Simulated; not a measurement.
Isolated molecules relaxed with PBE0-D4/def2-TZVP; ΔE leaves out vibrations. CCSD(T)/CBS adds triple-zeta CCSD(T) − MP2 to the extrapolated MP2 energy (def2 sets, frozen cores). This one scheme is used for every species. DFT in def2-TZVPP. B3LYP here is the variant with VWN-RPA as its local correlation; programs differ in this. One conformer a species, not always the lowest. Close contacts that the SMILES don't draw, and that count in the energies: S···B 2.11 Å in `BCS[SiH](F)Cl`.

Reaction (ligand exchange at the Si–C bond): `F[SiH](Cl)C[SiH3]` + `BCS` → `BCS[SiH](F)Cl` + `C[SiH3]`

CCSD(T)/CBS gives -76.6 kJ/mol.

(1) Another level gave -86.1 kJ/mol. Which?
A. B3LYP-D4/def2-TZVPP
B. PBE0-D4/def2-TZVPP
C. PBE-D4/def2-TZVPP
D. PBE0/def2-TZVPP

Largest T1 diagnostic among the species: 0.012.

Results:

(1) B. PBE0-D4 -86.1, B3LYP-D4 -73.3, PBE0 -81.9, PBE-D4 -94.5 kJ/mol.

The D4 term adds −8.4 kJ/mol with B3LYP and −4.3 kJ/mol with PBE0; it sums over pairs of atoms, weighted by their polarisabilities, and B3LYP, whose exchange is more repulsive, gets the larger term. In def2-TZVPP, CCSD(T) changes the Hartree–Fock value by −44.2 kJ/mol (the triples alone add −9.8 kJ/mol) and MP2 changes it by −55.3 kJ/mol.

CCSD(T)/CBS has its own doubt, a few kJ/mol and more with outer-core shells, so smaller differences from it don't rank the levels.

Wall-clock times of runs on species here (8 to 11 atoms): PBE-D4/def2-TZVPP single point (4 runs), 0.75 to 4.1 s each; B3LYP-D4/def2-TZVPP single point (4 runs), 0.9 to 9 s each; PBE0-D4/def2-TZVP relaxation (4 runs), 2.9 to 80 s each; CCSD(T)/def2-TZVPP single point (4 runs), 3.9 s to 6.4 min each. They ran on 2 to 4 threads of Arm Neoverse V1 or Arm Neoverse V2. The hosts were shared, and the program was a development build.
